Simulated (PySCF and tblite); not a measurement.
Values are calculated unless marked as measured or tabulated.
C₅H₆BrNO, numbered as in [CH3:1][n:2]1[cH:3][cH:4][c:5]([OH:6])[c:7]1[Br:8].

Free energies: B3LYP-D3(BJ)/pcSseg-1 (IEF-PCM, water) on GFN2-xTB structures plus GFN2-xTB thermal terms, symmetry and mirror images included. Conformers within 2.5 kcal/mol (GFN2-xTB free energy) were kept, 4 at most. (PySCF 2.14, tblite 0.8.)

Rotational constants are equilibrium values for the commonest isotopes; dipoles come from the energy level named and are polarised by its solvent model.

Torsions listed: C4–C5–O6–H6.

```
conformer  shape  symmetry
        1   180°        Cs
        2     0°        Cs
```

Q: Give the rotational constants and dipole components.

A: 
```
conformer  A (MHz)  B (MHz)  C (MHz)  abs μa (D)  abs μb (D)  abs μc (D)      κ  Ic−Ia−Ib (u Å²)
        1     2054     1243      778        0.89        3.44        0.00  -0.27             -3.2
        2     2051     1244      778        2.62        2.53        0.00  -0.27             -3.2
```

Q: Which type of transition is strongest for conformer 1?

A: b-type, since that component is clearly the largest; the top is asymmetric (κ = -0.27).

Run time: the calculation behind this (14 atoms in its input) took 1.7 min (wall time) on one thread of Arm Neoverse N1. The host was shared with other jobs.
